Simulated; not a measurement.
The same ligand exchange along the group Mg, Zn, Cd.

Isolated molecules relaxed with PBE0-D4/def2-TZVP; ΔE leaves out vibrations. CCSD(T)/CBS adds triple-zeta CCSD(T) − MP2 to the extrapolated MP2 energy (def2 sets, frozen cores). This one scheme is used for every species. DFT in def2-TZVPP. def2 core potentials past Kr. For Cd, Mg outer-core shells are correlated without core-valence functions, which leaves a few kJ/mol of doubt a bond. Scalar relativity is left out up to krypton. Each species was taken in one conformer, which may not be the lowest.

```
                                              reaction  HF/CBS(def2) (kJ/mol)  RPA@PBE/def2-TZVPP (kJ/mol)  B2PLYP (kJ/mol)
`[OH][Mg][SH]` + `O[SiH3]` → `[OH][Mg][O][SiH3]` + H₂S                    -25                          -28              -23
`[OH][Zn][SH]` + `O[SiH3]` → `[OH][Zn][O][SiH3]` + H₂S                     32                           23               35
`[OH][Cd][SH]` + `O[SiH3]` → `[OH][Cd][O][SiH3]` + H₂S                     66                           50               64
```

(1) Give the CCSD(T)/CBS values in the same order. (Estimate.)

Largest T1 diagnostic: 0.016, for `[OH][Zn][O][SiH3]`.

## Answers

(1) The calculation gave: -25, 37, 68 kJ/mol.

Wall times of runs on species here (3 to 8 atoms): PBE0-D4/def2-TZVPP single point (8 runs), 0.25 to 2.4 s each; PBE0-D4/def2-TZVP vibrational analysis (8 runs), 2.9 to 90 s each. They ran on 2 to 4 threads of various AMD EPYC, Arm Neoverse and Intel Xeon processors (where recorded). Some hosts were shared, and the program was a development build.
